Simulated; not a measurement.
`C[SiH](N)C=N`. Charge 0, multiplicity 1. All single points use the PBE0-D4/def2-TZVP geometry. It is one conformer, not always the lowest.

```xyz
13

C     0.296    1.510   -0.872
Si    0.242    0.222    0.475
N     1.234   -1.110    0.027
C    -1.519   -0.442    0.683
N    -1.872   -1.619    0.358
H    -0.409    2.317   -0.657
H     0.019    1.074   -1.835
H     1.292    1.950   -0.962
H     0.650    0.818    1.781
H     1.629   -1.730    0.715
H     1.810   -1.064   -0.796
H    -2.309    0.200    1.098
H    -1.062   -2.126   -0.015
```

Problem. What is the dipole moment at B3LYP/def2-TZVPP? (Estimate.)

Solution. The calculation gave: 3.17 D, with components (2.89, 1.11, -0.65) D in this frame, pointing from negative to positive charge.

Problem. And with PBE, r2SCAN, ωB97M-V? (An estimate is asked.)

Solution. The program gave: PBE 3.08 D, r2SCAN 3.14 D, ωB97M-V 3.19 D.

Problem. Give the Mulliken charges with B3LYP, r2SCAN, ωB97M-V in def2-TZVPP. (Best estimate.)

Solution. Computed: 
| atom | B3LYP | r2SCAN | ωB97M-V |
| --- | --- | --- | --- |
| C1 | -0.39 | -0.31 | -0.45 |
| Si2 | 0.46 | 0.47 | 0.43 |
| N3 | -0.44 | -0.49 | -0.41 |
| C4 | -0.11 | -0.04 | -0.12 |
| N5 | -0.23 | -0.29 | -0.23 |
| H6 | 0.10 | 0.08 | 0.12 |
| H7 | 0.11 | 0.08 | 0.13 |
| H8 | 0.10 | 0.08 | 0.12 |
| H9 | -0.11 | -0.11 | -0.06 |
| H10 | 0.14 | 0.16 | 0.12 |
| H11 | 0.14 | 0.16 | 0.12 |
| H12 | 0.08 | 0.05 | 0.10 |
| H13 | 0.15 | 0.16 | 0.13 |

B3LYP here is the variant with VWN-RPA as its local correlation; programs differ in this.

Wall times of runs on this molecule (13 atoms): PBE0-D4/def2-TZVPP single point, 2.8 s; B97M-V/def2-TZVPP single point, 8.5 s; wB97M-V/def2-TZVPP single point, 12 s; PBE0-D4/def2-TZVP relaxation, 71 s; PBE0-D4/def2-TZVP vibrational analysis, 2.8 min. They ran on 4 threads of Arm Neoverse V2. The hosts were shared, so the times are rough. The program was a development build.
